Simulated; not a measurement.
Reactions of `B[S][GeH3]`.

Calculated with an electronic-structure code (gas phase, PBE0-D4/def2-TZVP geometries, no zero-point term in ΔE). CCSD(T)/CBS is the MP2 limit (def2-TZVPP, def2-QZVPP) plus CCSD(T) − MP2 in def2-TZVPP, frozen cores. This one scheme is used for every species. Double bonds are as drawn, so ΔE can hold a change between cis and trans. DFT in def2-TZVPP. B3LYP here is the variant with VWN-RPA as its local correlation; programs differ in this. Elements past krypton have def2 core potentials. For Ge, Se, Sn outer-core shells are correlated without core-valence functions, which leaves a few kJ/mol of doubt a bond. Scalar relativity is left out up to krypton. One conformer a species, not always the lowest.

| reaction | PBE-D4 (kJ/mol) | B3LYP-D4 (kJ/mol) | ωB97M-V (kJ/mol) | B2PLYP (kJ/mol) | CCSD(T)/CBS(def2) (kJ/mol) |
| --- | --- | --- | --- | --- | --- |
| `B[S][GeH3]` + `FCCCl` → `FC[CH](Cl)[GeH3]` + `BS` | 62 | 64 | 61 | 65 | 59 |
| `B[S][GeH3]` + `C[SeH]` → `C[Se][GeH3]` + `BS` | -17 | -17 | -16 | -16 | -17 |
| `B[S][GeH3]` + `N[SiH]([SiH3])S` → `BN[SiH]([SiH3])S` + `[SH][GeH3]` | -43 | -50 | -52 | -48 | -48 |
| `B[S][GeH3]` + `O[CH2][GeH3]` → `BO[CH2][GeH3]` + `[SH][GeH3]` | -49 | -59 | -57 | -59 | -54 |
| `B[S][GeH3]` + `[NH2][GeH3]` → `[GeH3][NH][GeH3]` + `BS` | 41 | 35 | 34 | 33 | 32 |
| `B[S][GeH3]` + `N/C=[CH]/[SnH3]` → `B/C(N)=[CH]/[SnH3]` + `[SH][GeH3]` | 75 | 72 | 75 | 75 | 73 |
| `B[S][GeH3]` + `CN(C)C` → `BN(C)C` + `C[S][GeH3]` | -68 | -72 | -70 | -70 | -70 |
| `B[S][GeH3]` + `NC(=O)CO` → `NB[S][GeH3]` + `O=CCO` | -81 | -83 | -85 | -85 | -89 |
| `B[S][GeH3]` + CH₃NH₂ → `C[NH][GeH3]` + `BS` | 47 | 43 | 42 | 41 | 42 |
| `B[S][GeH3]` + `FC1N[SiH2]1` → `BN1[SiH2]C1F` + `[SH][GeH3]` | -30 | -40 | -38 | -39 | -36 |

Largest T1 diagnostic: 0.015, for `BS`.

Wall times of runs on species here (5 to 13 atoms): PBE-D4/def2-TZVPP single point (25 runs), 0.66 to 12 s each on 2 to 4 threads, plus one NVIDIA H100 GPU for one of the runs; PBE0-D4/def2-TZVP vibrational analysis (17 runs), 8 s to 5 min each on 2 to 4 threads. They ran on various AMD EPYC, Arm Neoverse and Intel Xeon processors (where recorded). Some hosts and some GPUs were shared, and the program was a development build.
